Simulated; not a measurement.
The numbers below are computed, except where a source is named.
Species: Bk III. Configuration: [Rn] 5f8 6d1 (not the ground configuration).

Level of theory: Dirac Kohn-Sham, PBE, spin-unpolarised, spherical densities, point nucleus; open shells fill j = l - 1/2 first (a radial shooting solver on a logarithmic mesh with Libxc functionals).

Energy parts (eV):
total: -876979.28
kinetic: 1112263.36
electron-nucleus: -2297635.05
Hartree: 322778.07
exchange-correlation: -14385.66

Orbitals (lengths in bohr, moments of r in powers of bohr):
orbital  occ.  eigenvalue (eV)      <r^2>   <1/r>
1s1/2       2        -132027.9  0.0002239   136.2
2s1/2       2        -25177.73   0.003270   34.81
2p1/2       2        -24307.12   0.002228   34.64
2p3/2       4        -19304.60   0.003388   24.24
3s1/2       2        -6474.427    0.02122   12.56
3p1/2       2        -6080.937    0.01897   12.44
3p3/2       4        -4912.094    0.02503   9.677
3d3/2       4        -4306.939    0.01865   9.581
3d5/2       6        -4077.642    0.02025   9.058
4s1/2       2        -1712.573    0.09730   5.385
4p1/2       2        -1532.972    0.09648   5.265
4p3/2       4        -1220.133     0.1228   4.319
4d3/2       4        -939.8932     0.1205   4.144
4d5/2       6        -883.5609     0.1286   3.960
4f5/2       6        -514.4895     0.1186   3.712
4f7/2       8        -499.1636     0.1224   3.643
5s1/2       2        -402.1870     0.4044   2.426
5p1/2       2        -329.8371     0.4343   2.310
5p3/2       4        -251.1476     0.5530   1.952
5d3/2       4        -146.1122     0.6786   1.733
5d5/2       6        -134.3898     0.7281   1.661
6s1/2       2         -71.4052      1.947   1.019
6p1/2       2         -49.9781      2.425  0.9036
6p3/2       4         -37.2730      3.321  0.7507
5f5/2       6         -21.8029      1.659   1.145
5f7/2       2         -20.2560      1.773   1.112
6d3/2       1         -14.9057      7.374  0.5017
6d5/2       0         -14.0710      8.120  0.4757

The highest occupied level is 6d3/2 at -14.906 eV. Summed over all electrons, <r^2> = 58.10 bohr^2, which gives a Langevin (diamagnetic) susceptibility term of -46 x 10^-6 cm^3/mol.

Cost: the calculation behind this took 0.34 s of wall time on one thread (processor not recorded).
